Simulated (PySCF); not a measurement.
PySCF job for C4H9, SMILES CC([CH2])C, multiplicity 2, TDA-PBE/def2-SVPD. The structure is a stationary point at B3LYP-D3(BJ)/def2-SVP. The geometry has at least one imaginary mode, so it is a saddle point at that level. The isomer is the one that the SMILES or the coordinates give; other isomers of the formula were not compared.

```python
import numpy as np
from pyscf import gto, scf, dft, tdscf

mol = gto.M(
    atom='''
    C     0.11301076   -1.48492300    0.00000013
    C    -0.37105162   -0.06863125    0.00000001
    C     0.09251876    0.68148208   -1.26458025
    C     0.09251876    0.68148229    1.26458013
    H    -0.57142663   -2.33616748    0.00000020
    H     1.18878302   -1.68997253    0.00000014
    H    -1.47546529   -0.07833439    0.00000001
    H    -0.27917989    1.71960702   -1.26653675
    H    -0.26672664    0.18605178   -2.17971915
    H     1.19397096    0.71834766   -1.31229625
    H    -0.27917989    1.71960724    1.26653645
    H    -0.26672663    0.18605215    2.17971912
    H     1.19397096    0.71834788    1.31229613
    ''',
    basis='def2-SVPD',
    charge=0,
    spin=1,
    max_memory=1600,
    verbose=4,
)
mf = dft.UKS(mol, xc='pbe').density_fit(auxbasis='def2-universal-jkfit')
mf.grids.level = 3
mf.conv_tol = 1e-9
mf.max_cycle = 100
mf.kernel()
fine, coarse = mf.grids, dft.Grids(mol).set(level=1).build(with_non0tab=True)
for _ in range(3):  # follow internal instabilities
    mf.grids = coarse
    mo, _, stable, _ = mf.stability(return_status=True, nroots=4)
    mf.grids = fine
    if stable:
        break
    mf.kernel(mf.make_rdm1(mo, mf.mo_occ))
mf.grids = dft.Grids(mol).set(level=1).build(with_non0tab=True)  # coarser grid for the response kernel
td = tdscf.TDA(mf)
td.nstates = 10
td.conv_tol = 1e-4
td.positive_eig_threshold = 1e-6
td.kernel(x0=td.get_init_guess(mf, 15))
td.analyze()
```

Program output:

```
PySCF version 2.14.0

[INPUT] verbose = 4
[INPUT] num. atoms = 13
[INPUT] num. electrons = 33
[INPUT] charge = 0
[INPUT] spin (= nelec alpha-beta = 2S) = 1
[INPUT] symmetry False subgroup None
[INPUT] Mole.unit = angstrom
[INPUT] Symbol           X                Y                Z      unit          X                Y                Z       unit  Magmom
[INPUT]  1 C      0.113010760000  -1.484923000000   0.000000130000 AA    0.213559385529  -2.806097786068   0.000000245664 Bohr   0.0
[INPUT]  2 C     -0.371051620000  -0.068631250000   0.000000010000 AA   -0.701185939876  -0.129694266087   0.000000018897 Bohr   0.0
[INPUT]  3 C      0.092518760000   0.681482080000  -1.264580250000 AA    0.174835117784   1.287814489999  -2.389710335034 Bohr   0.0
[INPUT]  4 C      0.092518760000   0.681482290000   1.264580130000 AA    0.174835117784   1.287814886841   2.389710108267 Bohr   0.0
[INPUT]  5 H     -0.571426630000  -2.336167480000   0.000000200000 AA   -1.079839830983  -4.414716718315   0.000000377945 Bohr   0.0
[INPUT]  6 H      1.188783020000  -1.689972530000   0.000000140000 AA    2.246474329333  -3.193585239738   0.000000264562 Bohr   0.0
[INPUT]  7 H     -1.475465290000  -0.078334390000   0.000000010000 AA   -2.788225304402  -0.148030543235   0.000000018897 Bohr   0.0
[INPUT]  8 H     -0.279179890000   1.719607020000  -1.266536750000 AA   -0.527573531586   3.249586309679  -2.393407584197 Bohr   0.0
[INPUT]  9 H     -0.266726640000   0.186051780000  -2.179719150000 AA   -0.504040299725   0.351586909188  -4.119072221970 Bohr   0.0
[INPUT] 10 H      1.193970960000   0.718347660000  -1.312296250000 AA    2.256278115084   1.357480339622  -2.479880506794 Bohr   0.0
[INPUT] 11 H     -0.279179890000   1.719607240000   1.266536450000 AA   -0.527573531586   3.249586725419   2.393407017279 Bohr   0.0
[INPUT] 12 H     -0.266726630000   0.186052150000   2.179719120000 AA   -0.504040280828   0.351587608386   4.119072165278 Bohr   0.0
[INPUT] 13 H      1.193970960000   0.718347880000   1.312296130000 AA    2.256278115084   1.357480755362   2.479880280027 Bohr   0.0

nuclear repulsion = 125.836698531783
number of shells = 68
number of NR pGTOs = 210
number of NR cGTOs = 152
basis = def2-SVPD
ecp = {}


[settings echo left out]
init E= -157.313868320452
  alpha nocc = 17  HOMO = -0.204933131022351  LUMO = -0.0212060668450857
  beta  nocc = 16  HOMO = -0.364431095822485  LUMO = -0.204933131022352

WARN: HOMO -0.204933131022351 >= LUMO -0.204933131022352

cycle= 1 E= -157.375521789799  delta_E= -0.0617  |g|= 0.333  |ddm|= 3.51
  alpha nocc = 17  HOMO = -0.0965827944740743  LUMO = 0.0303419394195394
  beta  nocc = 16  HOMO = -0.207982834546306  LUMO = -0.0321685054485377
  HOMO = -0.0965827944741  LUMO = -0.0321685054485  gap/eV = 1.75280
cycle= 2 E= -157.280991294039  delta_E= 0.0945  |g|= 0.53  |ddm|= 1.34
  alpha nocc = 17  HOMO = -0.166552473131021  LUMO = 0.00683114536941032
  beta  nocc = 16  HOMO = -0.285538507900286  LUMO = -0.0926531662341348
  HOMO = -0.166552473131  LUMO = -0.0926531662341  gap/eV = 2.01090
cycle= 3 E= -157.442296143623  delta_E= -0.161  |g|= 0.0413  |ddm|= 0.909
  alpha nocc = 17  HOMO = -0.17078500649512  LUMO = 0.00669121750285839
  beta  nocc = 16  HOMO = -0.283126036422321  LUMO = -0.0934048527064451
  HOMO = -0.170785006495  LUMO = -0.0934048527064  gap/eV = 2.10562
cycle= 4 E= -157.442964283602  delta_E= -0.000668  |g|= 0.0213  |ddm|= 0.123
  alpha nocc = 17  HOMO = -0.169429037406501  LUMO = 0.00640271960990679
  beta  nocc = 16  HOMO = -0.284637370990188  LUMO = -0.0903074797177625
  HOMO = -0.169429037407  LUMO = -0.0903074797178  gap/eV = 2.15301
cycle= 5 E= -157.443180370336  delta_E= -0.000216  |g|= 0.00484  |ddm|= 0.0322
  alpha nocc = 17  HOMO = -0.16988510578751  LUMO = 0.00642455493528349
  beta  nocc = 16  HOMO = -0.284277352616528  LUMO = -0.0899819267629249
  HOMO = -0.169885105788  LUMO = -0.0899819267629  gap/eV = 2.17428
cycle= 6 E= -157.443192601137  delta_E= -1.22e-05  |g|= 0.00106  |ddm|= 0.0126
  alpha nocc = 17  HOMO = -0.169972894509063  LUMO = 0.00643671429040094
  beta  nocc = 16  HOMO = -0.284293789100222  LUMO = -0.0898500234495674
  HOMO = -0.169972894509  LUMO = -0.0898500234496  gap/eV = 2.18025
cycle= 7 E= -157.443193320036  delta_E= -7.19e-07  |g|= 0.000473  |ddm|= 0.0037
  alpha nocc = 17  HOMO = -0.169940916213358  LUMO = 0.00644083446625832
  beta  nocc = 16  HOMO = -0.284259866942795  LUMO = -0.0897644929878441
  HOMO = -0.169940916213  LUMO = -0.0897644929878  gap/eV = 2.18171
cycle= 8 E= -157.443193476052  delta_E= -1.56e-07  |g|= 0.000131  |ddm|= 0.00129
  alpha nocc = 17  HOMO = -0.169980733419523  LUMO = 0.00643908394343029
  beta  nocc = 16  HOMO = -0.284274722834035  LUMO = -0.0898006106277851
  HOMO = -0.16998073342  LUMO = -0.0898006106278  gap/eV = 2.18181
cycle= 9 E= -157.443193483162  delta_E= -7.11e-09  |g|= 8.13e-05  |ddm|= 0.000364
  alpha nocc = 17  HOMO = -0.169965687408416  LUMO = 0.00643844703786378
  beta  nocc = 16  HOMO = -0.284274719609041  LUMO = -0.0897877717989792
  HOMO = -0.169965687408  LUMO = -0.089787771799  gap/eV = 2.18175
cycle= 10 E= -157.443193486875  delta_E= -3.71e-09  |g|= 1.1e-05  |ddm|= 0.000155
  alpha nocc = 17  HOMO = -0.169964736542502  LUMO = 0.00643912359450827
  beta  nocc = 16  HOMO = -0.284272531963039  LUMO = -0.0897876800943362
  HOMO = -0.169964736543  LUMO = -0.0897876800943  gap/eV = 2.18173
cycle= 11 E= -157.443193486946  delta_E= -7.1e-11  |g|= 4.31e-06  |ddm|= 3.98e-05
  alpha nocc = 17  HOMO = -0.169965800628928  LUMO = 0.00643868606219034
  beta  nocc = 16  HOMO = -0.284273628428653  LUMO = -0.0897888946221825
  HOMO = -0.169965800629  LUMO = -0.0897888946222  gap/eV = 2.18172
Extra cycle  E= -157.443193486942  delta_E= 4.6e-12  |g|= 5.41e-06  |ddm|= 2.15e-05
converged SCF energy = -157.443193486942  <S^2> = 0.75354547  2S+1 = 2.0035423
tot grids = 42968
uhf_internal: lowest eigs of H = [0.84977107 0.85610994 0.85793575 0.85993594]
<class 'pyscf.df.df_jk.DFUKS'> wavefunction is stable in the internal stability analysis
tot grids = 42968
Overwritten attributes  positive_eig_threshold  of <class 'pyscf.tdscf.uks.TDA'>


******** <class 'pyscf.tdscf.uks.TDA'> for <class 'pyscf.df.df_jk.DFUKS'> ********
nstates = 10
deg_eia_thresh = 1.000e-03
wfnsym = None
conv_tol = 0.0001
eigh lindep = 1e-12
eigh level_shift = 0
eigh max_cycle = 100


Excitation energies (eV)
[4.71797583 5.25508554 5.58670892 5.6333764  5.65979389 5.71592846
 5.83291178 6.5484042  6.64396963 6.74436999]

** Excitation energies and oscillator strengths **
Excited State   1:      4.71798 eV    262.79 nm  f=0.0222
      17a ->   18a      0.99921
Excited State   2:      5.25509 eV    235.93 nm  f=0.0011
      15b ->   17b     -0.10688
      16b ->   17b     -0.98921
Excited State   3:      5.58671 eV    221.93 nm  f=0.0053
      17a ->   19a     -0.19764
      17a ->   20a     -0.23660
      15b ->   17b     -0.94212
Excited State   4:      5.63338 eV    220.09 nm  f=0.0070
      17a ->   19a      0.95814
      17a ->   20a     -0.24277
      15b ->   17b     -0.13734
Excited State   5:      5.65979 eV    219.06 nm  f=0.0000
      17a ->   19a     -0.19580
      17a ->   20a     -0.93769
      15b ->   17b      0.26672
Excited State   6:      5.71593 eV    216.91 nm  f=0.0002
      17a ->   21a     -0.61046
      14b ->   17b     -0.79006
Excited State   7:      5.83291 eV    212.56 nm  f=0.0103
      17a ->   21a      0.78552
      14b ->   17b     -0.60779
Excited State   8:      6.54840 eV    189.33 nm  f=0.0181
      17a ->   22a     -0.98886
      12b ->   17b      0.12135
Excited State   9:      6.64397 eV    186.61 nm  f=0.0106
      17a ->   23a     -0.99503
Excited State  10:      6.74437 eV    183.83 nm  f=0.0091
      13b ->   17b      0.99625

** Transition electric dipole moments (AU) **
state          X           Y           Z        Dip. S.      Osc.
  1        -0.0000      0.0000      0.4386      0.1924      0.0222
  2        -0.0000      0.0000     -0.0935      0.0087      0.0011
  3        -0.0000      0.0000      0.1976      0.0390      0.0053
  4         0.0000      0.0000      0.2249      0.0506      0.0070
  5        -0.0000      0.0000     -0.0098      0.0001      0.0000
  6        -0.0019     -0.0359     -0.0000      0.0013      0.0002
  7         0.0094     -0.2683      0.0000      0.0721      0.0103
  8        -0.0000     -0.0000     -0.3363      0.1131      0.0181
  9         0.0000      0.0000      0.2553      0.0652      0.0106
 10         0.0550     -0.2284      0.0000      0.0552      0.0091

** Transition velocity dipole moments (imaginary part, AU) **
state          X           Y           Z        Dip. S.      Osc.
  1         0.0000      0.0000      0.0747      0.0056      0.0214
  2        -0.0000     -0.0000     -0.0103      0.0001      0.0004
  3        -0.0000      0.0000     -0.0011      0.0000      0.0000
  4         0.0000      0.0000      0.0692      0.0048      0.0154
  5        -0.0000      0.0000      0.0071      0.0001      0.0002
  6         0.0034      0.0035     -0.0000      0.0000      0.0001
  7        -0.0007     -0.0182      0.0000      0.0003      0.0010
  8        -0.0000     -0.0000     -0.0707      0.0050      0.0139
  9        -0.0000     -0.0000      0.0165      0.0003      0.0007
 10         0.0234     -0.0250      0.0000      0.0012      0.0032

** Transition magnetic dipole moments (imaginary part, AU) **
state          X           Y           Z
  1         0.5307      0.1482     -0.0000
  2        -0.0742     -0.4495      0.0000
  3        -0.4795     -0.0610      0.0000
  4         0.1414      0.0232     -0.0000
  5         0.0703     -0.0645      0.0000
  6         0.0000     -0.0000      0.0113
  7         0.0000     -0.0000     -0.0322
  8        -0.1435      0.2490     -0.0000
  9        -0.0215     -0.0512      0.0000
 10        -0.0000     -0.0000     -0.0180
```

Self-consistency was reached.
